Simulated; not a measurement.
The gradient vanishes at this geometry of InI3 (point group D3h).

```xyz
4

In     0.0000     0.0000    -0.0005
I      2.6377     0.0000     0.0002
I     -1.3188     2.2846     0.0001
I     -1.3188    -2.2846     0.0001
```
Charge 0, spin multiplicity 1.

Task: Is this stationary point a minimum or a saddle point for PBE0-D3(BJ)/def2-TZVP with def2 ECPs, restricted as run? Give the evidence from the Hessian.

Result: Minimum. Modes (cm⁻¹): 46, 46, 65, 150, 231, 231. The finite-difference Hessian keeps the D3 coordination weights fixed.
